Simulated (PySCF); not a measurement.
Al(F)3(MeCN) (C2H3AlF3N), SMILES CC#N.[Al]([F])([F])[F] (of its parts, which are bonded in the computed structure), neutral, multiplicity 1.

The structure is a stationary point at PBE0-D3(BJ)/def2-SVP. The structure was generated by enumeration; whether it is a known compound was not checked.

All values below come from C-PCM-B3LYP/def2-SVP (PySCF).

The values are the electrostatic part of the solvation free energy, E(continuum) − E(gas) at the gas-phase geometry, in a cavity of scaled van der Waals radii (PySCF's table); cavitation and dispersion terms are not included. A continuum can't describe solvent molecules that bind to the metal. In vacuum the orbital gap is 7.63 eV. The dipole moment in vacuum is 9.75 D.

```json
[
 {"solvent": "water", "ε": "78.36", "ΔG(elec) (kcal/mol)": "-17.8", "dipole (D)": "11.10", "gap (eV)": "9.31"},
 {"solvent": "n-hexane", "ε": "1.88", "ΔG(elec) (kcal/mol)": "-8.0", "dipole (D)": "10.34", "gap (eV)": "8.39"},
 {"solvent": "diethylether", "ε": "4.24", "ΔG(elec) (kcal/mol)": "…", "dipole (D)": "…", "gap (eV)": "…"}
]
```

Question: Fill in the missing entries. (The exact figures need the calculation; the answer reports its results.)

Answer: 
- diethylether, ΔG(elec) (kcal/mol): -13.4
- diethylether, dipole (D): 10.75
- diethylether, gap (eV): 8.91
